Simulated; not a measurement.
Values are calculated unless marked as measured or tabulated.
These are the eigenvalues of the occupied orbitals of an atom or ion with whole-number occupations (eV). Level of theory: scalar-relativistic Kohn-Sham, BLYP, spin-unpolarised, spherical densities, point nucleus (a radial shooting solver on a logarithmic mesh with Libxc functionals).

1s: -116143.3
2s: -21734.24
2p: -18047.47
3s: -5504.060
3p: -4481.272
3d: -3597.223
4s: -1419.123
4p: -1085.241
4d: -750.2832
4f: -395.1996
5s: -332.7654
5p: -229.6069
5d: -121.3740
6s: -70.3012
6p: -45.3063
5f: -25.5157

Which element is it, and in what charge state? The configuration may be excited.

Answer. Z = 92, uranium, charge +3: U3+ in [Rn] 5f3. The list shows which subshells hold electrons but not how many an open one holds; the 1s level, -4268.2 hartree, gives Z - s = 92.4 by -(Z - s)^2/2, which with screening and relativity narrows Z to a few neighbours, and the depths of the outer levels then fix element, charge and occupations together.

The run behind this took 0.2 s (wall time) on one thread (processor not recorded).
